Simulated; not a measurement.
Relaxation of diphosphane (multiplicity 1; pre-relaxed with r2SCANh/def2-TZVP). Method: frozen-core CCSD(T)/def2-TZVP, restricted.

Input:
```yaml
crystal:
  periodic: [false, false, false]
  atoms:
    - { symbol: P, position_ang: [-1.066215, -0.371284, 0.432794] }
    - { symbol: P, position_ang: [1.053381, 0.252966, 0.536968] }
    - { symbol: H, position_ang: [-1.576793, 0.947678, 0.502499] }
    - { symbol: H, position_ang: [-1.227541, -0.458084, -0.971952] }
    - { symbol: H, position_ang: [1.56618, -1.045678, 0.300736] }
    - { symbol: H, position_ang: [1.250888, 0.674402, -0.801045] }
basis:
  gaussian: { orbitals: def2-TZVP }
correlation:
  method: ccsd_t
scf:
  omitted_lower_state_checks: [cluster_reference, increment]
magnetization:
  spin_polarized: false
relax:
  f_tol: 0.004
  max_steps: 150
  escape_saddle: false
```

Output:

```
[...]
perturbative tasks: 429 of 2860
perturbative tasks: 572 of 2860
perturbative tasks: 715 of 2860
perturbative tasks: 858 of 2860
perturbative tasks: 1001 of 2860
perturbative tasks: 1144 of 2860
perturbative tasks: 1287 of 2860
perturbative tasks: 1430 of 2860
perturbative tasks: 1573 of 2860
perturbative tasks: 1716 of 2860
perturbative tasks: 1859 of 2860
perturbative tasks: 2002 of 2860
perturbative tasks: 2145 of 2860
perturbative tasks: 2288 of 2860
perturbative tasks: 2431 of 2860
perturbative tasks: 2574 of 2860
perturbative tasks: 2717 of 2860
perturbative correction -0.39075929 eV, -0.0143601392 hartree
the calculation of the forces begins
relax step   3: F+E_penalty+E_count = -18617.49715694 eV  Δ(F+E_penalty+E_count) = -1.034e-3 eV  max|allowed force component| = 3.304e-2 eV/Å  Δτ_max = 0.0113 Å  (37 SCF iters, accepted)
these checks for a lower state are left out or cut short: starts, cluster_reference, orbital_swaps, neighbouring_geometries, increment
integrals: 0.10 GiB planned
714 factors; integrals over basis functions are off by at most 3.2e-4 eV
mean field: 0.20 GiB planned
mean field -18607.62917642 eV, -683.8177595293 hartree, gradient 3.0e-6 eV, S^2 0.000000; 0 other end points of the search recorded, 0 dependent functions left out
10 core orbitals not correlated
reference -18607.62917642 eV, -683.8177595293 hartree; 7, 7 occupied and 81, 81 virtual orbitals, 714 factors
densities: 0.42 GiB planned
second order -8.20271384 eV of doubles, -0.00000000 eV of singles
coupled cluster: 0.29 GiB planned
cycle   1  -9.10719001 eV  change   -9.0e-1 eV  update   7.9e-2  0.13 s
cycle   2  -9.45133314 eV  change   -3.4e-1 eV  update   2.6e-2  0.12 s
cycle   3  -9.48076932 eV  change   -2.9e-2 eV  update   8.4e-3  0.11 s
cycle   4  -9.47817106 eV  change    2.6e-3 eV  update   2.9e-3  0.11 s
cycle   5  -9.47714313 eV  change    1.0e-3 eV  update   9.3e-4  0.11 s
cycle   6  -9.47702719 eV  change    1.2e-4 eV  update   3.6e-4  0.12 s
cycle   7  -9.47712215 eV  change   -9.5e-5 eV  update   1.2e-4  0.11 s
cycle   8  -9.47713429 eV  change   -1.2e-5 eV  update   3.6e-5  0.10 s
cycle   9  -9.47712292 eV  change    1.1e-5 eV  update   1.2e-5  0.10 s
cycle  10  -9.47712522 eV  change   -2.3e-6 eV  update   3.7e-6  0.12 s
perturbative tasks: 0 of 2860
perturbative tasks: 143 of 2860
perturbative tasks: 286 of 2860
perturbative tasks: 429 of 2860
perturbative tasks: 572 of 2860
perturbative tasks: 715 of 2860
perturbative tasks: 858 of 2860
perturbative tasks: 1001 of 2860
perturbative tasks: 1144 of 2860
perturbative tasks: 1287 of 2860
perturbative tasks: 1430 of 2860
perturbative tasks: 1573 of 2860
perturbative tasks: 1716 of 2860
perturbative tasks: 1859 of 2860
perturbative tasks: 2002 of 2860
perturbative tasks: 2145 of 2860
perturbative tasks: 2288 of 2860
perturbative tasks: 2431 of 2860
perturbative tasks: 2574 of 2860
perturbative tasks: 2717 of 2860
perturbative correction -0.39092847 eV, -0.0143663564 hartree
the calculation of the forces begins
relax step   4: F+E_penalty+E_count = -18617.49723011 eV  Δ(F+E_penalty+E_count) = -7.317e-5 eV  max|allowed force component| = 1.419e-2 eV/Å  Δτ_max = 0.0012 Å  (38 SCF iters, accepted)
these checks for a lower state are left out or cut short: starts, cluster_reference, orbital_swaps, neighbouring_geometries, increment
integrals: 0.10 GiB planned
714 factors; integrals over basis functions are off by at most 3.2e-4 eV
mean field: 0.20 GiB planned
mean field -18607.62849337 eV, -683.8177344276 hartree, gradient 9.5e-6 eV, S^2 0.000000; 0 other end points of the search recorded, 0 dependent functions left out
10 core orbitals not correlated
reference -18607.62849337 eV, -683.8177344276 hartree; 7, 7 occupied and 81, 81 virtual orbitals, 714 factors
densities: 0.42 GiB planned
second order -8.20314057 eV of doubles, -0.00000000 eV of singles
coupled cluster: 0.29 GiB planned
cycle   1  -9.10766399 eV  change   -9.0e-1 eV  update   7.9e-2  0.13 s
cycle   2  -9.45191569 eV  change   -3.4e-1 eV  update   2.6e-2  0.12 s
cycle   3  -9.48136679 eV  change   -2.9e-2 eV  update   8.4e-3  0.12 s
cycle   4  -9.47877232 eV  change    2.6e-3 eV  update   2.9e-3  0.11 s
cycle   5  -9.47774364 eV  change    1.0e-3 eV  update   9.3e-4  0.12 s
cycle   6  -9.47762784 eV  change    1.2e-4 eV  update   3.6e-4  0.12 s
cycle   7  -9.47772274 eV  change   -9.5e-5 eV  update   1.2e-4  0.12 s
cycle   8  -9.47773497 eV  change   -1.2e-5 eV  update   3.6e-5  0.12 s
cycle   9  -9.47772340 eV  change    1.2e-5 eV  update   1.2e-5  0.13 s
cycle  10  -9.47772568 eV  change   -2.3e-6 eV  update   3.7e-6  0.13 s
perturbative tasks: 0 of 2860
perturbative tasks: 143 of 2860
perturbative tasks: 286 of 2860
perturbative tasks: 429 of 2860
perturbative tasks: 572 of 2860
perturbative tasks: 715 of 2860
perturbative tasks: 858 of 2860
perturbative tasks: 1001 of 2860
perturbative tasks: 1144 of 2860
perturbative tasks: 1287 of 2860
perturbative tasks: 1430 of 2860
perturbative tasks: 1573 of 2860
perturbative tasks: 1716 of 2860
perturbative tasks: 1859 of 2860
perturbative tasks: 2002 of 2860
perturbative tasks: 2145 of 2860
perturbative tasks: 2288 of 2860
perturbative tasks: 2431 of 2860
perturbative tasks: 2574 of 2860
perturbative tasks: 2717 of 2860
perturbative correction -0.39104160 eV, -0.0143705138 hartree
the calculation of the forces begins
relax step   5: F+E_penalty+E_count = -18617.49726064 eV  Δ(F+E_penalty+E_count) = -3.053e-5 eV  max|allowed force component| = 1.929e-3 eV/Å  Δτ_max = 0.0024 Å  (34 SCF iters, accepted)
these checks for a lower state are left out or cut short: cluster_reference, increment
integrals: 0.10 GiB planned
714 factors; integrals over basis functions are off by at most 3.2e-4 eV
mean field: 0.20 GiB planned
mean field evaluation 64: about -18607.6285 eV, gradient 5.1e-5 eV
mean field -18607.62849337 eV, -683.8177344276 hartree, gradient 9.5e-6 eV, S^2 0.000000; 1 other end points of the search recorded, 0 dependent functions left out
10 core orbitals not correlated
reference -18607.62849337 eV, -683.8177344276 hartree; 7, 7 occupied and 81, 81 virtual orbitals, 714 factors
densities: 0.42 GiB planned
second order -8.20314057 eV of doubles, -0.00000000 eV of singles
coupled cluster: 0.29 GiB planned
cycle   1  -9.10766399 eV  change   -9.0e-1 eV  update   7.9e-2  0.11 s
cycle   2  -9.45191569 eV  change   -3.4e-1 eV  update   2.6e-2  0.10 s
cycle   3  -9.48136679 eV  change   -2.9e-2 eV  update   8.4e-3  0.11 s
cycle   4  -9.47877232 eV  change    2.6e-3 eV  update   2.9e-3  0.10 s
cycle   5  -9.47774363 eV  change    1.0e-3 eV  update   9.3e-4  0.11 s
cycle   6  -9.47762782 eV  change    1.2e-4 eV  update   3.6e-4  0.12 s
cycle   7  -9.47772276 eV  change   -9.5e-5 eV  update   1.2e-4  0.12 s
cycle   8  -9.47773497 eV  change   -1.2e-5 eV  update   3.6e-5  0.12 s
cycle   9  -9.47772340 eV  change    1.2e-5 eV  update   1.2e-5  0.13 s
cycle  10  -9.47772567 eV  change   -2.3e-6 eV  update   3.7e-6  0.12 s
perturbative tasks: 0 of 2860
perturbative tasks: 143 of 2860
perturbative tasks: 286 of 2860
perturbative tasks: 429 of 2860
perturbative tasks: 572 of 2860
perturbative tasks: 715 of 2860
perturbative tasks: 858 of 2860
perturbative tasks: 1001 of 2860
perturbative tasks: 1144 of 2860
perturbative tasks: 1287 of 2860
perturbative tasks: 1430 of 2860
perturbative tasks: 1573 of 2860
perturbative tasks: 1716 of 2860
perturbative tasks: 1859 of 2860
perturbative tasks: 2002 of 2860
perturbative tasks: 2145 of 2860
perturbative tasks: 2288 of 2860
perturbative tasks: 2431 of 2860
perturbative tasks: 2574 of 2860
perturbative tasks: 2717 of 2860
perturbative correction -0.39104160 eV, -0.0143705137 hartree
the calculation of the forces begins
Total energy: -18617.49726064 eV, -684.1804049356 hartree
Atom 0 at    -1.075518    -0.369722     0.431239 Å, force    -0.000477     0.001154     0.000707 eV/Å
Atom 1 at     1.062729     0.251786     0.535296 Å, force     0.000453    -0.001291     0.000405 eV/Å
Atom 2 at    -1.585570     0.949897     0.505902 Å, force    -0.001248     0.000824    -0.000008 eV/Å
Atom 3 at    -1.233008    -0.460375    -0.973917 Å, force     0.001929    -0.000260    -0.000480 eV/Å
Atom 4 at     1.574852    -1.048690     0.303745 Å, force     0.001252    -0.000808    -0.000170 eV/Å
Atom 5 at     1.256414     0.677103    -0.802266 Å, force    -0.001908     0.000381    -0.000453 eV/Å
Dipole moment:     0.002900     0.026802    -0.219654 e Å
Checks for a lower state left out: cluster_reference, increment
```

Vibrations at the relaxed geometry, end of the output:

```
perturbative tasks: 2145 of 2860
perturbative tasks: 2288 of 2860
perturbative tasks: 2431 of 2860
perturbative tasks: 2574 of 2860
perturbative tasks: 2717 of 2860
perturbative correction -0.39116545 eV, -0.0143750651 hartree
the calculation of the forces begins
Total energy: -18617.49726108 eV, -684.1804049518 hartree
Atom 0 at    -1.075518    -0.369722     0.431239 Å, force    -0.000474     0.001156     0.000700 eV/Å
Atom 1 at     1.062729     0.251786     0.535296 Å, force     0.000459    -0.001291     0.000414 eV/Å
Atom 2 at    -1.585570     0.949897     0.505902 Å, force    -0.001249     0.000826    -0.000006 eV/Å
Atom 3 at    -1.233008    -0.460375    -0.973916 Å, force     0.001925    -0.000263    -0.000482 eV/Å
Atom 4 at     1.574852    -1.048690     0.303745 Å, force     0.001251    -0.000804    -0.000172 eV/Å
Atom 5 at     1.256414     0.677103    -0.802266 Å, force    -0.001912     0.000378    -0.000454 eV/Å
Dipole moment:     0.002899     0.026802    -0.219654 e Å
Vibrations: 204.76 439.18 628.48 655.40 822.48 887.32 1127.74 1137.74 2415.31 2421.89 2429.43 2434.07 cm⁻¹, zero-point energy 0.967313 eV
Checks for a lower state left out: cluster_reference, increment
```

Outcome: the intended bonds are there; minimum. No other multiplicity that converged ends lower. Bonds are judged by distance (1.2 times the sum of covalent radii, 1.32 for bridging hydrogen, 1.5 where pieces are held stiffly; atoms across a flat four-ring of two O, N, S or halogen bridges, and doubly bridged s-block atoms, are not joined).
